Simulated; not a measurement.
## Nudged elastic band run: FH10HfN3Si

input.yaml

```yaml
crystal:
  periodic: [false, false, false]
  atoms:
    - { symbol: Hf, position_ang: [0.429455, -0.222968, -0.09413] }
    - { symbol: F, position_ang: [0.788481, -0.414774, 1.810623] }
    - { symbol: "N", position_ang: [2.139434, 0.133549, -1.163104] }
    - { symbol: H, position_ang: [3.050885, -0.305336, -0.982229] }
    - { symbol: H, position_ang: [2.274848, 0.855311, -1.879347] }
    - { symbol: "N", position_ang: [-0.849794, 1.340374, -0.467741] }
    - { symbol: H, position_ang: [-1.644495, 1.348711, -1.11661] }
    - { symbol: H, position_ang: [-0.831121, 2.247171, 0.016378] }
    - { symbol: "N", position_ang: [-0.432679, -1.897991, -0.896734] }
    - { symbol: H, position_ang: [-1.15952, -2.456611, -0.431271] }
    - { symbol: H, position_ang: [-0.164517, -2.382786, -1.759949] }
    - { symbol: Si, position_ang: [-3.454755, 0.355922, 1.57828] }
    - { symbol: H, position_ang: [-3.49303, -0.481399, 0.330467] }
    - { symbol: H, position_ang: [-4.632215, -0.018104, 2.441188] }
    - { symbol: H, position_ang: [-3.558423, 1.812651, 1.22533] }
    - { symbol: H, position_ang: [-2.187555, 0.08628, 2.33765] }
basis:
  gaussian: { orbitals: def2-SVP }
hamiltonian:
  xc: pbe
neb:
  order_check: false
  images: 7
  f_tol: 0.05
  max_iterations: 60
  final_atoms:
    - { symbol: Hf, position_ang: [-0.49037711, -0.00533473, -0.48348748] }
    - { symbol: F, position_ang: [-0.15792718, -1.33310221, 1.61310065] }
    - { symbol: "N", position_ang: [1.30498133, 0.65502172, 0.25685829] }
    - { symbol: H, position_ang: [1.80155073, 1.49792267, -0.05873685] }
    - { symbol: H, position_ang: [1.90658208, 0.16889561, 0.9319197] }
    - { symbol: "N", position_ang: [-1.01921621, 1.23774199, -2.00998439] }
    - { symbol: H, position_ang: [-1.67232395, 1.03227791, -2.77668318] }
    - { symbol: H, position_ang: [-0.73913717, 2.22208748, -2.10908351] }
    - { symbol: "N", position_ang: [-0.82801021, -1.93444358, -1.08978209] }
    - { symbol: H, position_ang: [-1.32754662, -2.19381977, -1.95037327] }
    - { symbol: H, position_ang: [-0.48392321, -2.79819661, -0.6547411] }
    - { symbol: Si, position_ang: [-2.4741498, 0.59022387, 1.38728207] }
    - { symbol: H, position_ang: [-3.91119847, 0.17742049, 1.14685442] }
    - { symbol: H, position_ang: [-2.1444283, -0.30781964, 2.62295536] }
    - { symbol: H, position_ang: [-2.54364316, 1.94344937, 2.06280048] }
    - { symbol: H, position_ang: [-0.94623375, -0.95232456, 2.05990188] }
  initial_path:
    images:
      - { positions_ang: [[0.429455, -0.222968, -0.09413], [0.788481, -0.414774, 1.810623], [2.139434, 0.133549, -1.163104], [3.050885, -0.305336, -0.982229], [2.274848, 0.855311, -1.879347], [-0.849794, 1.340374, -0.467741], [-1.644495, 1.348711, -1.11661], [-0.831121, 2.247171, 0.016378], [-0.432679, -1.897991, -0.896734], [-1.15952, -2.456611, -0.431271], [-0.164517, -2.382786, -1.759949], [-3.454755, 0.355922, 1.57828], [-3.49303, -0.481399, 0.330467], [-4.632215, -0.018104, 2.441188], [-3.558423, 1.812651, 1.22533], [-2.187555, 0.08628, 2.33765]] }
      - { positions_ang: [[0.32196445, -0.16218665, -0.07154417], [0.59393972, -0.31179979, 1.93948583], [2.12445342, 0.11890661, -1.05954076], [2.93759893, -0.43639738, -0.97189982], [2.34587924, 0.89294231, -1.63805663], [-0.90874752, 1.45691216, -0.53006291], [-1.75974346, 1.44424943, -1.08639646], [-0.76997602, 2.37025706, -0.18289827], [-0.57537942, -1.8732828, -0.86081509], [-1.24993026, -2.45099843, -0.34357606], [-0.3651875, -2.29641295, -1.76629743], [-3.28031601, 0.25396194, 1.4152001], [-3.50174693, -0.60396157, 0.27145004], [-4.17209319, -0.13997979, 2.40919582], [-3.50290627, 1.68081054, 1.128314], [-1.96281018, 0.05697928, 2.29624283]] }
      - { positions_ang: [[0.21447391, -0.1014053, -0.04895834], [0.39939844, -0.20882558, 2.06834866], [2.10947284, 0.10426422, -0.95597752], [2.82431287, -0.56745875, -0.96157064], [2.41691047, 0.93057362, -1.39676627], [-0.96770105, 1.57345033, -0.59238483], [-1.87499193, 1.53978786, -1.05618292], [-0.70883104, 2.49334313, -0.38217454], [-0.71807985, -1.8485746, -0.82489619], [-1.34034051, -2.44538586, -0.25588113], [-0.565858, -2.2100399, -1.77264586], [-3.10587703, 0.15200189, 1.2521202], [-3.51046385, -0.72652414, 0.21243308], [-3.71197138, -0.26185557, 2.37720364], [-3.44738954, 1.54897008, 1.03129801], [-1.73806536, 0.02767855, 2.25483567]] }
      - { positions_ang: [[0.10698336, -0.04062395, -0.02637252], [0.20485717, -0.10585136, 2.19721148], [2.09449226, 0.08962183, -0.85241428], [2.7110268, -0.69852013, -0.95124146], [2.48794171, 0.96820493, -1.1554759], [-1.02665457, 1.68998849, -0.65470674], [-1.99024039, 1.6353263, -1.02596938], [-0.64768607, 2.61642919, -0.58145081], [-0.86078027, -1.82386639, -0.78897728], [-1.43075077, -2.43977329, -0.16818619], [-0.76652849, -2.12366684, -1.77899429], [-2.93143804, 0.05004183, 1.0890403], [-3.51918078, -0.84908671, 0.15341612], [-3.25184957, -0.38373136, 2.34521146], [-3.39187281, 1.41712963, 0.93428201], [-1.51332054, -0.00162217, 2.2134285]] }
      - { positions_ang: [[-0.00050718, 0.02015741, -0.00378669], [0.01031589, -0.00287715, 2.32607431], [2.07951168, 0.07497944, -0.74885105], [2.59774074, -0.8295815, -0.94091229], [2.55897294, 1.00583624, -0.91418553], [-1.08560809, 1.80652665, -0.71702866], [-2.10548886, 1.73086473, -0.99575584], [-0.58654109, 2.73951526, -0.78072708], [-1.0034807, -1.79915819, -0.75305837], [-1.52116103, -2.43416072, -0.08049126], [-0.96719899, -2.03729379, -1.78534272], [-2.75699906, -0.05191823, 0.9259604], [-3.5278977, -0.97164929, 0.09439916], [-2.79172776, -0.50560714, 2.31321927], [-3.33635607, 1.28528917, 0.83726601], [-1.28857572, -0.03092289, 2.17202133]] }
      - { positions_ang: [[-0.12297466, 0.01378437, -0.12371189], [-0.03174488, -0.33543342, 2.1478309], [1.88587909, 0.21999001, -0.49742371], [2.39869324, -0.24770546, -0.72036843], [2.39587523, 0.79660108, -0.45265922], [-1.06901012, 1.66433049, -1.04026759], [-1.99719763, 1.55621803, -1.44098768], [-0.62469011, 2.61015831, -1.11281618], [-0.95961308, -1.83297954, -0.8372393], [-1.47275742, -2.37407548, -0.54796176], [-0.84638005, -2.2275195, -1.50269231], [-2.68628674, 0.1086173, 1.04129082], [-3.62372289, -0.68438184, 0.35751297], [-2.6299029, -0.45616027, 2.3906533], [-3.13817785, 1.44982922, 1.14364963], [-1.20299023, -0.26127331, 2.14399147]] }
      - { positions_ang: [[-0.24544214, 0.00741134, -0.24363708], [-0.07380565, -0.66798968, 1.96958748], [1.6922465, 0.36500058, -0.24599638], [2.19964573, 0.33417058, -0.49982457], [2.23277751, 0.58736592, 0.00886709], [-1.05241215, 1.52213432, -1.36350652], [-1.8889064, 1.38157132, -1.88621951], [-0.66283913, 2.48080137, -1.44490529], [-0.91574545, -1.86680089, -0.92142023], [-1.42435382, -2.31399024, -1.01543227], [-0.7255611, -2.4177452, -1.22004191], [-2.61557443, 0.26915282, 1.15662124], [-3.71954809, -0.3971144, 0.62062679], [-2.46807803, -0.40671339, 2.46808732], [-2.93999962, 1.61436927, 1.45003324], [-1.11740473, -0.49162373, 2.11596161]] }
      - { positions_ang: [[-0.36790962, 0.00103831, -0.36356228], [-0.11586642, -1.00054594, 1.79134407], [1.49861391, 0.51001115, 0.00543096], [2.00059823, 0.91604662, -0.27928071], [2.06967979, 0.37813077, 0.47039339], [-1.03581418, 1.37993816, -1.68674546], [-1.78061517, 1.20692462, -2.33145134], [-0.70098815, 2.35144442, -1.7769944], [-0.87187783, -1.90062223, -1.00560116], [-1.37595022, -2.25390501, -1.48290277], [-0.60474215, -2.60797091, -0.93739151], [-2.54486211, 0.42968835, 1.27195166], [-3.81537328, -0.10984696, 0.8837406], [-2.30625316, -0.35726651, 2.54552134], [-2.74182139, 1.77890932, 1.75641686], [-1.03181924, -0.72197415, 2.08793175]] }
      - { positions_ang: [[-0.49037711, -0.00533473, -0.48348748], [-0.15792718, -1.33310221, 1.61310065], [1.30498133, 0.65502172, 0.25685829], [1.80155073, 1.49792267, -0.05873685], [1.90658208, 0.16889561, 0.9319197], [-1.01921621, 1.23774199, -2.00998439], [-1.67232395, 1.03227791, -2.77668318], [-0.73913717, 2.22208748, -2.10908351], [-0.82801021, -1.93444358, -1.08978209], [-1.32754662, -2.19381977, -1.95037327], [-0.48392321, -2.79819661, -0.6547411], [-2.4741498, 0.59022387, 1.38728207], [-3.91119847, 0.17742049, 1.14685442], [-2.1444283, -0.30781964, 2.62295536], [-2.54364316, 1.94344937, 2.06280048], [-0.94623375, -0.95232456, 2.05990188]] }
```

Launched with:

```bash
$ dft run input.yaml --threads 4 --pin off --max-ram 5120MiB --backend cpu --events-out ev --progress --plain --runs-dir out
```

Output, in part (warnings, iteration lines):

```
NEB end point (image 0): max|allowed force component| = 1.509e-2 eV/Å (the criterion of neb.relax_end_points is 1.000e-2)
NEB end point (image 8): max|allowed force component| = 1.579e-2 eV/Å (the criterion of neb.relax_end_points is 1.000e-2)
NEB iter   1: max|band force component| = 1.426e2 eV/Å  barrier→ = 45.2682 eV  barrier← = 43.5254 eV  Δτ_max = 0.2000 Å  (293 SCF iters)
NEB iter   2: max|band force component| = 1.400e1 eV/Å  barrier→ = 9.3699 eV  barrier← = 7.6272 eV  Δτ_max = 0.2000 Å  (251 SCF iters)
NEB iter   3: max|band force component| = 9.814e0 eV/Å  barrier→ = 6.2991 eV  barrier← = 4.5563 eV  Δτ_max = 0.2000 Å  (243 SCF iters)
NEB iter   4: max|band force component| = 4.284e0 eV/Å  barrier→ = 3.3010 eV  barrier← = 1.5583 eV  Δτ_max = 0.2000 Å  (239 SCF iters)
NEB iter   5: max|band force component| = 2.001e0 eV/Å  barrier→ = 2.3163 eV  barrier← = 0.5736 eV  Δτ_max = 0.2000 Å  (238 SCF iters)
NEB iter   6: max|band force component| = 1.902e0 eV/Å  barrier→ = 2.2314 eV  barrier← = 0.4887 eV  Δτ_max = 0.2000 Å  (243 SCF iters)
NEB iter   7: max|band force component| = 1.180e0 eV/Å  barrier→ = 2.1788 eV  barrier← = 0.4361 eV  Δτ_max = 0.2000 Å  (240 SCF iters)
NEB iter   8: max|band force component| = 2.484e0 eV/Å  barrier→ = 2.3658 eV  barrier← = 0.6230 eV  Δτ_max = 0.1058 Å  (245 SCF iters)
NEB iter   9: max|band force component| = 6.004e-1 eV/Å  barrier→ = 2.1145 eV  barrier← = 0.3717 eV  Δτ_max = 0.2000 Å  (235 SCF iters)
NEB iter  10: max|band force component| = 7.001e-1 eV/Å  barrier→ = 2.0635 eV  barrier← = 0.3207 eV  Δτ_max = 0.1010 Å  (251 SCF iters)
NEB iter  11: max|band force component| = 8.733e-1 eV/Å  barrier→ = 2.0240 eV  barrier← = 0.2813 eV  Δτ_max = 0.0504 Å  (222 SCF iters)
NEB iter  12: max|band force component| = 8.621e-1 eV/Å  barrier→ = 1.9924 eV  barrier← = 0.2496 eV  Δτ_max = 0.0252 Å  (214 SCF iters)
NEB iter  13: max|band force component| = 6.771e-1 eV/Å  barrier→ = 1.9627 eV  barrier← = 0.2199 eV  Δτ_max = 0.0252 Å  (216 SCF iters)
NEB iter  14: max|band force component| = 5.270e-1 eV/Å  barrier→ = 1.9460 eV  barrier← = 0.2033 eV  Δτ_max = 0.0251 Å  (216 SCF iters)
NEB iter  15: max|band force component| = 4.470e-1 eV/Å  barrier→ = 1.9390 eV  barrier← = 0.1962 eV  CI = image 6  Δτ_max = 0.0506 Å  (215 SCF iters)
NEB iter  16: max|band force component| = 6.226e-1 eV/Å  barrier→ = 1.9270 eV  barrier← = 0.1843 eV  CI = image 6  Δτ_max = 0.1012 Å  (214 SCF iters)
NEB iter  17: max|band force component| = 2.225e0 eV/Å  barrier→ = 2.1773 eV  barrier← = 0.4346 eV  CI = image 7  Δτ_max = 0.0502 Å  (218 SCF iters)
NEB iter  18: max|band force component| = 2.222e0 eV/Å  barrier→ = 2.1560 eV  barrier← = 0.4132 eV  CI = image 7  Δτ_max = 0.1007 Å  (213 SCF iters)
NEB iter  19: max|band force component| = 2.087e0 eV/Å  barrier→ = 2.0824 eV  barrier← = 0.3396 eV  CI = image 7  Δτ_max = 0.2000 Å  (216 SCF iters)
NEB iter  20: max|band force component| = 7.656e-1 eV/Å  barrier→ = 1.8697 eV  barrier← = 0.1270 eV  CI = image 6  Δτ_max = 0.2000 Å  (231 SCF iters)
NEB iter  21: max|band force component| = 6.502e-1 eV/Å  barrier→ = 1.8640 eV  barrier← = 0.1212 eV  CI = image 6  Δτ_max = 0.2000 Å  (224 SCF iters)
NEB iter  22: max|band force component| = 4.042e-1 eV/Å  barrier→ = 1.8451 eV  barrier← = 0.1023 eV  CI = image 6  Δτ_max = 0.1939 Å  (218 SCF iters)
NEB iter  23: max|band force component| = 5.886e-1 eV/Å  barrier→ = 1.8414 eV  barrier← = 0.0987 eV  CI = image 6  Δτ_max = 0.1001 Å  (216 SCF iters)
NEB iter  24: max|band force component| = 1.497e0 eV/Å  barrier→ = 1.9786 eV  barrier← = 0.2358 eV  CI = image 7  Δτ_max = 0.0501 Å  (215 SCF iters)
NEB iter  25: max|band force component| = 1.337e0 eV/Å  barrier→ = 1.9281 eV  barrier← = 0.1853 eV  CI = image 7  Δτ_max = 0.1008 Å  (212 SCF iters)
NEB iter  26: max|band force component| = 1.101e0 eV/Å  barrier→ = 1.8722 eV  barrier← = 0.1294 eV  CI = image 7  Δτ_max = 0.2000 Å  (215 SCF iters)
NEB iter  27: max|band force component| = 2.159e0 eV/Å  barrier→ = 1.9135 eV  barrier← = 0.1707 eV  CI = image 6  Δτ_max = 0.0997 Å  (224 SCF iters)
NEB iter  28: max|band force component| = 1.177e0 eV/Å  barrier→ = 1.8901 eV  barrier← = 0.1473 eV  CI = image 6  Δτ_max = 0.1970 Å  (218 SCF iters)
NEB iter  29: max|band force component| = 2.318e0 eV/Å  barrier→ = 1.8826 eV  barrier← = 0.1399 eV  CI = image 7  Δτ_max = 0.2000 Å  (229 SCF iters)
NEB iter  30: max|band force component| = 5.412e-1 eV/Å  barrier→ = 1.9329 eV  barrier← = 0.1901 eV  CI = image 6  Δτ_max = 0.1970 Å  (241 SCF iters)
NEB iter  31: max|band force component| = 3.075e0 eV/Å  barrier→ = 2.5637 eV  barrier← = 0.8209 eV  CI = image 7  Δτ_max = 0.1037 Å  (224 SCF iters)
NEB iter  32: max|band force component| = 2.435e0 eV/Å  barrier→ = 2.2088 eV  barrier← = 0.4661 eV  CI = image 7  Δτ_max = 0.2000 Å  (222 SCF iters)
NEB iter  33: max|band force component| = 1.806e0 eV/Å  barrier→ = 1.9459 eV  barrier← = 0.2031 eV  CI = image 7  Δτ_max = 0.1980 Å  (232 SCF iters)
NEB iter  34: max|band force component| = 1.424e0 eV/Å  barrier→ = 1.9148 eV  barrier← = 0.1720 eV  CI = image 7  Δτ_max = 0.1978 Å  (230 SCF iters)
NEB iter  35: max|band force component| = 2.754e0 eV/Å  barrier→ = 2.0684 eV  barrier← = 0.3256 eV  CI = image 6  Δτ_max = 0.0999 Å  (224 SCF iters)
NEB iter  36: max|band force component| = 2.418e0 eV/Å  barrier→ = 1.8874 eV  barrier← = 0.1446 eV  CI = image 6  Δτ_max = 0.1991 Å  (221 SCF iters)
NEB iter  37: max|band force component| = 2.054e0 eV/Å  barrier→ = 1.8530 eV  barrier← = 0.1102 eV  CI = image 7  Δτ_max = 0.2000 Å  (221 SCF iters)
NEB iter  38: max|band force component| = 9.234e-1 eV/Å  barrier→ = 1.9104 eV  barrier← = 0.1676 eV  CI = image 6  Δτ_max = 0.1966 Å  (219 SCF iters)
NEB iter  39: max|band force component| = 3.072e0 eV/Å  barrier→ = 1.8216 eV  barrier← = 0.0788 eV  CI = image 7  Δτ_max = 0.2000 Å  (230 SCF iters)
NEB iter  40: max|band force component| = 3.049e0 eV/Å  barrier→ = 1.8426 eV  barrier← = 0.0998 eV  CI = image 7  Δτ_max = 0.2000 Å  (227 SCF iters)
NEB iter  41: max|band force component| = 2.518e0 eV/Å  barrier→ = 1.8497 eV  barrier← = 0.1070 eV  CI = image 7  Δτ_max = 0.2000 Å  (227 SCF iters)
NEB iter  42: max|band force component| = 2.332e0 eV/Å  barrier→ = 1.8805 eV  barrier← = 0.1378 eV  CI = image 7  Δτ_max = 0.2000 Å  (226 SCF iters)
NEB iter  43: max|band force component| = 1.400e0 eV/Å  barrier→ = 1.8819 eV  barrier← = 0.1391 eV  CI = image 7  Δτ_max = 0.2000 Å  (236 SCF iters)
NEB iter  44: max|band force component| = 6.650e-1 eV/Å  barrier→ = 1.8569 eV  barrier← = 0.1141 eV  CI = image 7  Δτ_max = 0.2000 Å  (229 SCF iters)
NEB iter  45: max|band force component| = 3.704e-1 eV/Å  barrier→ = 1.8436 eV  barrier← = 0.1008 eV  CI = image 7  Δτ_max = 0.2000 Å  (236 SCF iters)
NEB iter  46: max|band force component| = 8.663e-1 eV/Å  barrier→ = 1.8390 eV  barrier← = 0.0962 eV  CI = image 7  Δτ_max = 0.1008 Å  (233 SCF iters)
NEB iter  47: max|band force component| = 1.022e0 eV/Å  barrier→ = 1.8404 eV  barrier← = 0.0976 eV  CI = image 7  Δτ_max = 0.1004 Å  (208 SCF iters)
NEB iter  48: max|band force component| = 1.192e0 eV/Å  barrier→ = 1.8358 eV  barrier← = 0.0931 eV  CI = image 7  Δτ_max = 0.1976 Å  (207 SCF iters)
NEB iter  49: max|band force component| = 1.365e0 eV/Å  barrier→ = 1.8324 eV  barrier← = 0.0897 eV  CI = image 7  Δτ_max = 0.1978 Å  (220 SCF iters)
NEB iter  50: max|band force component| = 1.229e0 eV/Å  barrier→ = 1.8318 eV  barrier← = 0.0891 eV  CI = image 7  Δτ_max = 0.1993 Å  (227 SCF iters)
NEB iter  51: max|band force component| = 6.786e-1 eV/Å  barrier→ = 1.8361 eV  barrier← = 0.0934 eV  CI = image 7  Δτ_max = 0.2000 Å  (218 SCF iters)
NEB iter  52: max|band force component| = 5.252e-1 eV/Å  barrier→ = 1.8436 eV  barrier← = 0.1008 eV  CI = image 7  Δτ_max = 0.1963 Å  (225 SCF iters)
NEB iter  53: max|band force component| = 2.173e-1 eV/Å  barrier→ = 1.8378 eV  barrier← = 0.0950 eV  CI = image 7  Δτ_max = 0.1988 Å  (214 SCF iters)
NEB iter  54: max|band force component| = 1.526e-1 eV/Å  barrier→ = 1.8356 eV  barrier← = 0.0928 eV  CI = image 7  Δτ_max = 0.2000 Å  (214 SCF iters)
NEB iter  55: max|band force component| = 1.689e-1 eV/Å  barrier→ = 1.8354 eV  barrier← = 0.0926 eV  CI = image 7  Δτ_max = 0.1002 Å  (215 SCF iters)
NEB iter  56: max|band force component| = 1.522e-1 eV/Å  barrier→ = 1.8342 eV  barrier← = 0.0915 eV  CI = image 7  Δτ_max = 0.1002 Å  (209 SCF iters)
NEB iter  57: max|band force component| = 2.072e-1 eV/Å  barrier→ = 1.8391 eV  barrier← = 0.0963 eV  CI = image 7  Δτ_max = 0.0500 Å  (207 SCF iters)
NEB iter  58: max|band force component| = 2.797e-1 eV/Å  barrier→ = 1.8341 eV  barrier← = 0.0913 eV  CI = image 7  Δτ_max = 0.0502 Å  (209 SCF iters)
NEB iter  59: max|band force component| = 3.179e-1 eV/Å  barrier→ = 1.8331 eV  barrier← = 0.0904 eV  CI = image 7  Δτ_max = 0.1000 Å  (210 SCF iters)
NEB iter  60: max|band force component| = 1.065e-1 eV/Å  barrier→ = 1.8332 eV  barrier← = 0.0904 eV  CI = image 7  Δτ_max = 0.1055 Å  (207 SCF iters)
Error: NEB band did not converge after 60 iterations: max|band force component| = 1.07e-1 eV/Å (threshold 5.0e-2); raise `neb.max_iterations` in a new run, which can start from the last band evaluated (`neb.initial_path`, with `crystal.atoms` and `neb.final_atoms` set to its first and last images), …
```

The run ended unconverged. The band didn't meet its force threshold, so its energies are provisional: the largest band force was still 0.11 eV/Å, and over the last iterations the top stayed at 1.83 eV. Neighbouring images lie up to 2.7 Å apart, so the band is torn or far too coarse. The orbitals stay closed-shell, which can raise the energy where a bond breaks towards radicals; this wasn't checked here.

Final band (atoms are numbered from 1 in the order of the input):

```
image  path coordinate (Å)  energy (kcal/mol)  Si12–H16 (Å)  Hf1–Si12 (Å)  F2–H16 (Å)
    0                 0.00                0.0          1.50          4.27        3.06
    1                 2.74                0.8          1.50          4.63        2.83
    2                 5.47                0.8          1.50          4.69        2.83
    3                 8.20                1.2          1.51          4.84        2.94
    4                10.92                2.0          1.51          3.98        3.10
    5                13.63               -0.1          1.50          4.04        3.06
    6                16.34                4.7          1.51          3.50        2.43
    7                19.05               42.3          2.15          2.87        1.00
    8                20.71               40.2          2.27          2.79        0.98
```

Time of the run: 18 min on 4 threads of Arm Neoverse V1, on a shared host, peak memory 0.25 GiB.
